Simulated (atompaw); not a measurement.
## chromium (Cr) PAW (atompaw): all-electron and pseudo phase curves

chromium, PAW, made with atompaw 4.2.0.5 (LDA (PW92), scalar-relativistic). Core [Ar], reference 3d5 4s1 4p0. Waves: 4s (bound): rc 3.00 bohr; 4s channel at 1.5 Ry: rc 3.00 bohr; 4p (bound, empty): rc 3.00 bohr; 4p channel at 1.2 Ry: rc 3.00 bohr; 3d (bound): rc 1.15 bohr; 3d channel at 2 Ry: rc 1.15 bohr. Local part: bessel scheme, radius 2.35 bohr. Core correction: smooth core density matched at 2.45 bohr. Augmentation charge: besselshape compensation charge, radius 2.45 bohr; PAW radius 3.00 bohr; waves and projectors: custom rrkj vanderbiltortho.

The phase is arctan(r·u′/u) with u = r·R(r), unwrapped; energies in Ry, scanned from -2 to 5 Ry. A pole is an energy at which the radial function vanishes at the test radius. The pseudo phase is shifted by a multiple of π to meet the all-electron one at the reference energy, and phase errors are pseudo minus all-electron; the curves can meet again beyond the range given. Levels narrower than the energy grid can be missing from the lists of poles.

```json
{"channel": "s", "radius (bohr)": "3.01", "reference energy (Ry)": "-0.31", "poles, all-electron": "1.01", "poles, pseudo": "1.01, 4.98", "unbroken range about the reference energy with phases within 0.05 rad": "below 3.1", "phase error 1 Ry above the reference energy (rad)": "-0.000"}
{"channel": "p", "radius (bohr)": "3.01", "reference energy (Ry)": "-0.08", "poles, all-electron": "1.79", "poles, pseudo": "1.79", "unbroken range about the reference energy with phases within 0.05 rad": "below 3.4", "phase error 1 Ry above the reference energy (rad)": "-0.000"}
{"channel": "d", "radius (bohr)": "3.01", "reference energy (Ry)": "-0.23", "poles, all-electron": "-0.10, 3.20", "poles, pseudo": "-0.10, 3.21", "unbroken range about the reference energy with phases within 0.05 rad": "the whole range", "phase error 1 Ry above the reference energy (rad)": "+0.001"}
```

Phases in the d channel:

| E (Ry) | all-electron | pseudo |
| --- | --- | --- |
| -2.00 | 1.342 | 1.342 |
| -1.76 | 1.328 | 1.328 |
| -1.52 | 1.309 | 1.309 |
| -1.28 | 1.286 | 1.286 |
| -1.04 | 1.252 | 1.252 |
| -0.80 | 1.199 | 1.199 |
| -0.56 | 1.080 | 1.080 |
| -0.32 | 0.277 | 0.278 |
| -0.08 | -1.610 | -1.609 |
| 0.16 | -1.816 | -1.816 |
| 0.40 | -1.935 | -1.934 |
| 0.64 | -2.070 | -2.069 |
| 0.88 | -2.287 | -2.286 |
| 1.12 | -2.716 | -2.714 |
| 1.36 | -3.444 | -3.442 |
| 1.60 | -4.021 | -4.021 |
| 1.84 | -4.306 | -4.306 |
| 2.08 | -4.455 | -4.455 |
| 2.32 | -4.545 | -4.545 |
| 2.56 | -4.607 | -4.607 |
| 2.80 | -4.654 | -4.653 |
| 3.04 | -4.691 | -4.690 |
| 3.28 | -4.723 | -4.722 |
| 3.52 | -4.753 | -4.751 |
| 3.76 | -4.781 | -4.779 |
| 4.00 | -4.811 | -4.808 |
| 4.24 | -4.845 | -4.840 |
| 4.48 | -4.885 | -4.877 |
| 4.72 | -4.938 | -4.923 |
| 4.96 | -5.014 | -4.987 |

The atompaw run behind this needed 3.6 s of wall time on one thread (processor not recorded).
